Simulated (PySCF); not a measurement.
Isomers of C6H13FOSi.

All values: PBE0/pcSseg-1 (PySCF) at GFN2-xTB geometries, gas phase, one conformer each.

Question: Rank by LUMO energy, highest first.
A. `[CH3:1][O:2][CH2:3]/[C:4]([CH3:5])=[C:6](\[SiH3:7])[CH2:8][F:9]` with C1–O2–C3–C4 -75°, O2–C3–C4–C5 146°, C4–C6–C8–F9 -152°
B. `[CH3:1][CH2:2]/[C:3](=[CH:4]/[SiH2:5][CH2:6][F:7])[O:8][CH3:9]` with C1–C2–C3–C4 -6°, C3–C4–Si5–C6 173°, C4–Si5–C6–F7 57°, C2–C3–O8–C9 14°
C. `[CH3:1][SiH2:2][O:3][CH2:4]/[C:5]([CH3:6])=[CH:7]\[CH2:8][F:9]` with C1–Si2–O3–C4 -178°, Si2–O3–C4–C5 -176°, O3–C4–C5–C6 47°, C5–C7–C8–F9 -56°
D. `[CH3:1][Si:2]1([CH3:3])[CH2:4][C@@H:5]([CH2:6][F:7])[CH2:8][O:9]1` with C4–C5–C6–F7 60°, C1–Si2–C4–C5 -98°, Si2–C4–C5–C6 -156°, C4–C5–C8–O9 40°, C5–C8–O9–Si2 -28°
E. `[CH3:1][CH:2]([CH3:3])[Si@@H:4]([CH:5]=[O:6])[C@@H:7]([CH3:8])[F:9]` with C1–C2–Si4–C5 180°, C2–Si4–C5–O6 103°, C2–Si4–C7–C8 -52°
F. `[CH3:1][CH:2]([CH3:3])[C@@H:4]1[CH2:5][CH2:6][O:7][Si@@H:8]1[F:9]` with C1–C2–C4–C5 178°, C2–C4–C5–C6 -157°, C4–C5–C6–O7 39°, C5–C6–O7–Si8 -27°, C6–O7–Si8–F9 124°

Answer: D (1.21 eV), F (1.00 eV), B (0.24 eV), C (-0.16 eV), A (-0.36 eV), E (-1.58 eV).

Question: Rank by HOMO energy, highest first.
A. `[CH3:1][CH:2]([CH3:3])[Si@@H:4]([CH:5]=[O:6])[C@@H:7]([CH3:8])[F:9]` with C1–C2–Si4–C5 180°, C2–Si4–C5–O6 103°, C2–Si4–C7–C8 -52°
B. `[CH3:1][CH:2]([CH3:3])[C@@H:4]1[CH2:5][CH2:6][O:7][Si@@H:8]1[F:9]` with C1–C2–C4–C5 178°, C2–C4–C5–C6 -157°, C4–C5–C6–O7 39°, C5–C6–O7–Si8 -27°, C6–O7–Si8–F9 124°
C. `[CH3:1][O:2][CH2:3]/[C:4]([CH3:5])=[C:6](\[SiH3:7])[CH2:8][F:9]` with C1–O2–C3–C4 -75°, O2–C3–C4–C5 146°, C4–C6–C8–F9 -152°
D. `[CH3:1][O:2][Si@@H:3]1[CH2:4][CH2:5][C@@H:6]1[C@@H:7]([CH3:8])[F:9]` with C1–O2–Si3–C4 171°, C5–C6–C7–C8 78°, O2–Si3–C4–C5 -126°, Si3–C4–C5–C6 11°, C4–C5–C6–C7 106°, O2–Si3–C6–C5 114°
E. `[CH3:1][CH2:2]/[C:3](=[CH:4]/[SiH2:5][CH2:6][F:7])[O:8][CH3:9]` with C1–C2–C3–C4 -6°, C3–C4–Si5–C6 173°, C4–Si5–C6–F7 57°, C2–C3–O8–C9 14°
F. `[CH3:1][Si:2]1([CH3:3])[CH2:4][C@@H:5]([CH2:6][F:7])[CH2:8][O:9]1` with C4–C5–C6–F7 60°, C1–Si2–C4–C5 -98°, Si2–C4–C5–C6 -156°, C4–C5–C8–O9 40°, C5–C8–O9–Si2 -28°

Answer: E (-6.53 eV), A (-6.95 eV), C (-7.19 eV), D (-7.35 eV), F (-7.56 eV), B (-8.18 eV).

Question: Rank by the highest Hirshfeld charge on any atom, highest value first.
A. `[CH3:1][CH:2]([CH3:3])[Si@@H:4]([CH:5]=[O:6])[C@@H:7]([CH3:8])[F:9]` with C1–C2–Si4–C5 180°, C2–Si4–C5–O6 103°, C2–Si4–C7–C8 -52°
B. `[CH3:1][O:2][CH2:3]/[C:4](=[CH:5]\[CH2:6][F:7])[SiH2:8][CH3:9]` with C1–O2–C3–C4 178°, O2–C3–C4–C5 176°, C4–C5–C6–F7 176°, C3–C4–Si8–C9 -68°
C. `[CH3:1][O:2][CH2:3]/[C:4]([CH3:5])=[C:6](\[SiH3:7])[CH2:8][F:9]` with C1–O2–C3–C4 -75°, O2–C3–C4–C5 146°, C4–C6–C8–F9 -152°
D. `[CH3:1][CH2:2]/[C:3](=[CH:4]/[SiH2:5][CH2:6][F:7])[O:8][CH3:9]` with C1–C2–C3–C4 -6°, C3–C4–Si5–C6 173°, C4–Si5–C6–F7 57°, C2–C3–O8–C9 14°
E. `[CH3:1][O:2][Si@@H:3]1[CH2:4][CH2:5][C@@H:6]1[C@@H:7]([CH3:8])[F:9]` with C1–O2–Si3–C4 171°, C5–C6–C7–C8 78°, O2–Si3–C4–C5 -126°, Si3–C4–C5–C6 11°, C4–C5–C6–C7 106°, O2–Si3–C6–C5 114°
F. `[CH3:1][SiH2:2][O:3][CH2:4]/[C:5]([CH3:6])=[CH:7]\[CH2:8][F:9]` with C1–Si2–O3–C4 -178°, Si2–O3–C4–C5 -176°, O3–C4–C5–C6 47°, C5–C7–C8–F9 -56°

Answer: E (+0.421 e), F (+0.404 e), A (+0.352 e), B (+0.322 e), D (+0.309 e), C (+0.267 e).

All values together:

```csv
SMILES,μ (D),HOMO (eV),LUMO (eV),lowest IAO charge (e),highest IAO charge (e),lowest Hirshfeld charge (e),highest Hirshfeld charge (e)
CC(C)[Si@@H](C=O)[C@@H](C)F,1.89,-6.95,-1.58,-0.434 (C),+0.816 (Si),-0.202 (O),+0.352 (Si)
C[SiH2]OC/C(C)=C\CF,1.34,-7.34,-0.16,-0.730 (C),+1.020 (Si),-0.215 (C),+0.404 (Si)
CO[Si@@H]1CC[C@@H]1[C@@H](C)F,0.56,-7.35,0.85,-0.625 (O),+1.123 (Si),-0.221 (O),+0.421 (Si)
C[Si]1(C)C[C@@H](CF)CO1,1.88,-7.56,1.21,-0.741 (C),+1.264 (Si),-0.243 (O),+0.460 (Si)
C=C(C)[SiH2][C@H](F)OCC,2.07,-7.53,-0.19,-0.423 (C),+0.754 (Si),-0.138 (F),+0.328 (Si)
CC/C(=C/[SiH2]CF)OC,4.01,-6.53,0.24,-0.536 (C),+0.764 (Si),-0.200 (C),+0.309 (Si)
C[SiH2][C@H](CF)OC1CC1,1.30,-7.27,0.93,-0.710 (C),+0.772 (Si),-0.210 (C),+0.343 (Si)
COC/C(=C\CF)[SiH2]C,3.18,-7.26,-0.24,-0.715 (C),+0.772 (Si),-0.216 (C),+0.322 (Si)
CC(C)[C@@H]1CCO[Si@@H]1F,2.78,-8.18,1.00,-0.650 (O),+1.364 (Si),-0.239 (O),+0.477 (Si)
COC/C(C)=C(\[SiH3])CF,3.82,-7.19,-0.36,-0.436 (C),+0.602 (Si),-0.115 (C),+0.267 (Si)
```

Conformers: `[CH3:1][CH:2]([CH3:3])[Si@@H:4]([CH:5]=[O:6])[C@@H:7]([CH3:8])[F:9]` with C1–C2–Si4–C5 180°, C2–Si4–C5–O6 103°, C2–Si4–C7–C8 -52°; `[CH3:1][SiH2:2][O:3][CH2:4]/[C:5]([CH3:6])=[CH:7]\[CH2:8][F:9]` with C1–Si2–O3–C4 -178°, Si2–O3–C4–C5 -176°, O3–C4–C5–C6 47°, C5–C7–C8–F9 -56°; `[CH3:1][O:2][Si@@H:3]1[CH2:4][CH2:5][C@@H:6]1[C@@H:7]([CH3:8])[F:9]` with C1–O2–Si3–C4 171°, C5–C6–C7–C8 78°, O2–Si3–C4–C5 -126°, Si3–C4–C5–C6 11°, C4–C5–C6–C7 106°, O2–Si3–C6–C5 114°; `[CH3:1][Si:2]1([CH3:3])[CH2:4][C@@H:5]([CH2:6][F:7])[CH2:8][O:9]1` with C4–C5–C6–F7 60°, C1–Si2–C4–C5 -98°, Si2–C4–C5–C6 -156°, C4–C5–C8–O9 40°, C5–C8–O9–Si2 -28°; `[CH2:1]=[C:2]([CH3:3])[SiH2:4][C@H:5]([F:6])[O:7][CH2:8][CH3:9]` with C1–C2–Si4–C5 120°, C2–Si4–C5–F6 -171°, Si4–C5–O7–C8 -176°, C5–O7–C8–C9 175°; `[CH3:1][CH2:2]/[C:3](=[CH:4]/[SiH2:5][CH2:6][F:7])[O:8][CH3:9]` with C1–C2–C3–C4 -6°, C3–C4–Si5–C6 173°, C4–Si5–C6–F7 57°, C2–C3–O8–C9 14°; `[CH3:1][SiH2:2][C@H:3]([CH2:4][F:5])[O:6][CH:7]1[CH2:8][CH2:9]1` with C1–Si2–C3–C4 -173°, Si2–C3–C4–F5 168°, Si2–C3–O6–C7 -155°, C3–O6–C7–C8 80°; `[CH3:1][O:2][CH2:3]/[C:4](=[CH:5]\[CH2:6][F:7])[SiH2:8][CH3:9]` with C1–O2–C3–C4 178°, O2–C3–C4–C5 176°, C4–C5–C6–F7 176°, C3–C4–Si8–C9 -68°; `[CH3:1][CH:2]([CH3:3])[C@@H:4]1[CH2:5][CH2:6][O:7][Si@@H:8]1[F:9]` with C1–C2–C4–C5 178°, C2–C4–C5–C6 -157°, C4–C5–C6–O7 39°, C5–C6–O7–Si8 -27°, C6–O7–Si8–F9 124°; `[CH3:1][O:2][CH2:3]/[C:4]([CH3:5])=[C:6](\[SiH3:7])[CH2:8][F:9]` with C1–O2–C3–C4 -75°, O2–C3–C4–C5 146°, C4–C6–C8–F9 -152°.

Timing: 10 timed runs behind this (PBE0/pcSseg-1 NMR shielding; inputs of 22 atoms) took 45 s to 1.9 min of wall time each (median 88 s), on one thread of various Arm Neoverse processors. The hosts were shared with other jobs, which can slow a run.
